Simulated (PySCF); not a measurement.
Si(H)(F)(vinyl)(OH) (C2H5FOSi), SMILES O[SiH](F)C=C. Heavy atoms are numbered as in [SiH:1]([OH:2])([F:3])[CH:4]=[CH2:5]. Hydrogens are named by the atom that carries them.

Coordinates come from a PBE0-D3(BJ)/def2-SVP optimisation. This is a generated structure with no PubChem entry under its InChIKey; it may be hypothetical. One conformer was computed; it need not be the lowest.

Method: PySCF with PBE/def2-TZVP.

Atomic charges (e), one atom of each kind:

```json
[
 {"atom": "Si1 (SiH)", "Mulliken": "0.60", "meta-Löwdin": "1.19"},
 {"atom": "O2 (OH)", "Mulliken": "-0.47", "meta-Löwdin": "-0.72"},
 {"atom": "F3", "Mulliken": "-0.29", "meta-Löwdin": "-0.49"},
 {"atom": "C4 (CH)", "Mulliken": "-0.25", "meta-Löwdin": "-0.40"},
 {"atom": "C5 (CH2)", "Mulliken": "___", "meta-Löwdin": "-0.20"},
 {"atom": "H on Si1", "Mulliken": "___", "meta-Löwdin": "-0.11"},
 {"atom": "H on O2", "Mulliken": "___", "meta-Löwdin": "0.35"},
 {"atom": "H on C4", "Mulliken": "0.12", "meta-Löwdin": "0.13"},
 {"atom": "H on C5", "Mulliken": "___", "meta-Löwdin": "0.12"}
]
```

Question: Some entries are withheld; supply them. (The exact figures need the calculation; the answer reports its results.)

Answer: 
- C5 (CH2), Mulliken: -0.23
- H on Si1, Mulliken: -0.05
- H on O2, Mulliken: 0.31
- H on C5, Mulliken: 0.12

Computed Mayer and Wiberg (Löwdin basis) orders of the bonds:
```tsv
bond	Mayer	Wiberg
Si1–O2	1.25	1.72
Si1–F3	1.12	1.69
Si1–C4	0.99	1.11
C4–C5	1.92	2.21
```
